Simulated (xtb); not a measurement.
Species: H₄GeSi, SMILES `[SiH3][GeH]` (charge 0, multiplicity 3).

Give a relaxed geometry from xtb with GFN2-xTB.

This is not unique; one that fits is the end point of this relaxation (other conformers can exist; outside a Z-matrix the atoms follow the SMILES, hydrogens last).
Cartesian coordinates (Å) in one orientation:
```xyz
6

Si    -0.645     0.005     0.074
Ge     1.516    -0.870    -0.230
H     -0.858     0.675     1.370
H     -1.492    -1.185    -0.013
H     -1.024     0.988    -0.955
H      2.503     0.387    -0.246
```
